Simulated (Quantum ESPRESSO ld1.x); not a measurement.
Species: the radium ion Ra14+. Configuration: [Xe] 4f14 5d6 (the NIST ground configuration).

All-electron calculation, non-relativistic Kohn-Sham, LDA (Slater exchange, Perdew-Wang correlation), spin-polarised, spherical densities, point nucleus; open shells are filled with parallel spins first; relativity is left out, which matters for an element this heavy. Program: ld1.x of Quantum ESPRESSO 7.5.

Energy parts (eV):
| part | energy |
|---|---|
| total | -626667.59 |
| kinetic | 626497.16 |
| electron-nucleus | -1470098.46 |
| Hartree | 227457.74 |
| exchange-correlation | -10524.02 |

Orbitals (lengths in bohr, moments of r in powers of bohr):
orbital	occ.	eigenvalue (eV)	<1/r>
1s up	1	-91750.4	87.40
1s down	1	-91750.4	87.40
2s up	1	-15948.5	20.68
2s down	1	-15947.6	20.68
2p up	3	-15415.8	20.73
2p down	3	-15415.1	20.73
3s up	1	-4122.52	8.105
3s down	1	-4122.02	8.105
3p up	3	-3863.96	8.070
3p down	3	-3863.48	8.070
3d up	5	-3379.83	8.017
3d down	5	-3379.19	8.017
4s up	1	-1177.16	3.636
4s down	1	-1176.36	3.636
4p up	3	-1060.04	3.558
4p down	3	-1059.19	3.559
4d up	5	-842.060	3.402
4d down	5	-841.092	3.403
4f up	7	-541.959	3.146
4f down	7	-540.932	3.149
5s up	1	-419.998	1.699
5s down	1	-415.844	1.702
5p up	3	-374.913	1.620
5p down	3	-370.708	1.622
5d up	5	-295.648	1.455
5d down	1	-291.440	1.454
6s up	0	-206.798	0.9171
6s down	0	-204.583	0.9093
6p up	0	-188.435	0.8726
6p down	0	-186.454	0.8645

The highest occupied level is 5d down at -291.44 eV. Virial ratio -V/T = 2.00027. For comparison, the ionisation energy in NIST's Atomic Spectra Database is 299 eV (theoretical). In exact Kohn-Sham theory the highest level is minus the ionisation energy, but local and semilocal functionals leave it too shallow, through self-interaction and a potential that decays too fast; potentials with the right tail come closer. Summed over all electrons, <r^2> = 17.49 bohr^2, which gives a Langevin (diamagnetic) susceptibility term of -13.9 x 10^-6 cm^3/mol. Spin moment in Bohr magnetons: 4.

The run behind this took 1.5 s of wall time on one thread (processor not recorded).
